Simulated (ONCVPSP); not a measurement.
# Ra: one change to an ONCV potential, before and after

```json
{
 "Element": "radium",
 "Generator": "ONCVPSP 4.0.1",
 "Type": "optimised norm-conserving Vanderbilt (ONCV)",
 "Functional": "PBE",
 "Relativity": "scalar-relativistic",
 "Frozen core": "[Xe] 4f14 5d10",
 "Valence charge": "10",
 "Reference configuration": "6s2 6p6 7s2",
 "Partial waves": "6s+7s: rc 2.40 bohr, ncon 3, nbas 6, qcut 4.5 1/bohr, 2 projectors; 6p: rc 3.00 bohr, ncon 3, nbas 8, qcut 3.8 1/bohr, 2 projectors, debl 3.5 Ha; d scattering state at 0.25 Ha: rc 3.25 bohr, ncon 4, nbas 9, qcut 3.3 1/bohr, 2 projectors, debl 0.5 Ha",
 "Local potential": "polynomial inside 1.90 bohr (lpopt 4, dvloc0 -1 Ha)",
 "Core correction": "Teter function, fcfact 4.5, rcfact 1.75"
}
```

In the d channel the program set the typed energies aside and used 0.050, 0.550 Ha.

Change: core correction Teter function, fcfact 4.5, rcfact 1.28.

Cutoffs: the cutoffs (Ha) at which the residual kinetic energy of the hardest occupied pseudo-wave falls to 1 and 0.1 mHa per electron; they do not see the model core or the augmentation charge, which bear on the density cutoff. Errors are all-electron minus pseudo energies relative to the spin-unpolarised reference configuration.

**Question.** How do hardness, ghosts and transferability respond?

**Answer.** The potential gets neither clearly harder nor softer (7.5 Ha and 9.0 Ha → 7.5 Ha and 9.0 Ha); of the 4 tests that both files solve, the error grows in 1 and shrinks in 3 by more than 15 % and 0.3 meV (median size 17.5 → 0.5 meV); neither file shows a bound ghost. A model core, the more so a compact one, raises the density cutoff, which this test does not measure.

```csv
quantity,base,changed
"cutoff, loose",7.5 Ha,7.5 Ha
"cutoff, tight",9.0 Ha,9.0 Ha
bound ghosts,none,none
GHOST(+) flags under 300 eV,s at 74.1 eV,s at 74.1 eV
"error for 6s2 6p6 7s1, meV [ΔE 5.45 eV]",-12,-0.7
"error for 6s2 6p6 7s0, meV [ΔE 15.59 eV]",-97,-0.3
"error for 6s2 6p6 7s1.5, meV [ΔE 2.17 eV]",-2.1,-0.3
"error for 6s2 6p6 7s0 7p1, meV [ΔE 8.50 eV]",-23,+33
s: phases at 2.44 bohr within 0.05 rad from the reference energy up to (Ha; the scan ends near 5),2.4,2.4
p: phases at 3.04 bohr within 0.05 rad from the reference energy up to (Ha; the scan ends near 5),0.4,0.4
d: phases at 3.31 bohr within 0.05 rad from the reference energy up to (Ha; the scan ends near 5),n/a,n/a
"rms error of d²Exc/dni dnj with the model core, mHa",4.00,0.42
```

Time and hardware: two timed runs behind this took 4 s of wall time each, on one thread (processor not recorded).
